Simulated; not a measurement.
One geometry of C$_{2}$H$_{5}$NOSi (`C1=NCO[SiH2]1`), several functionals.

```yaml
crystal:
  periodic: [false, false, false]
  atoms:
    - {symbol: C, position_ang: [-0.865467, 0.453626, 0.798934]}
    - {symbol: N, position_ang: [-0.723159, -0.808541, 0.871618]}
    - {symbol: C, position_ang: [0.264736, -1.342900, -0.028565]}
    - {symbol: O, position_ang: [0.890511, -0.354423, -0.825463]}
    - {symbol: Si, position_ang: [0.306144, 1.155198, -0.496769]}
    - {symbol: H, position_ang: [-1.597179, 0.925866, 1.452380]}
    - {symbol: H, position_ang: [-0.225916, -2.076620, -0.677617]}
    - {symbol: H, position_ang: [1.022736, -1.864075, 0.566556]}
    - {symbol: H, position_ang: [1.354070, 2.074740, 0.016665]}
    - {symbol: H, position_ang: [-0.343377, 1.785933, -1.674739]}
basis:
  gaussian: {orbitals: def2-TZVPP}
hamiltonian: {xc: {name: B2PLYP}}
```

```sh
$ dft run in.yaml --threads 4 --pin off --events-out ev --progress --plain --max-ram 10444MiB
```

Shortened log:

```
Functional definition: B2PLYP
1416 factors; integrals over basis functions are off by at most 8.6e-4 eV
mean field evaluation 1: about -13552.5612 eV, gradient 4.8e1 eV
mean field evaluation 2: about -13552.7597 eV, gradient 4.8e1 eV
mean field evaluation 4: about -13557.2627 eV, gradient 6.5e0 eV
mean field evaluation 8: about -13557.3598 eV, gradient 6.7e-1 eV
mean field evaluation 16: about -13557.3608 eV, gradient 3.6e-4 eV
mean field -13557.36084088 eV, -498.2238213931 hartree, gradient 1.8e-6 eV, S^2 0.000000; 0 other end points of the search recorded, 0 dependent functions left out
9 core orbitals not correlated: weight in the atoms' cores, before any rotation towards them, 1.000 or more for the frozen orbitals, at most 0.000 for the correlated occupied ones
reference -13557.36100646 eV, -498.2238274782 hartree; 14, 14 occupied and 213, 213 virtual orbitals, 1416 factors
second order -28.83074453 eV of doubles, -0.00000000 eV of singles
Total energy: -13565.14530749 eV, -498.5098952644 hartree
```

Run time 3.7 s (4 threads of an Arm Neoverse V2 on a shared host); peak host memory 0.6 GiB.

The same input with `hamiltonian: {xc: {name: wB97X-V}}` (abridged; 5.5 s):

```
Functional definition: wB97X-V
mean field evaluation 16: about -13569.7727 eV, gradient 7.8e-5 eV
mean field -13569.77266864 eV, -498.6799476502 hartree, gradient 3.3e-5 eV, S^2 0.000000
Total energy: -13569.77266659 eV, -498.6799475748 hartree
```
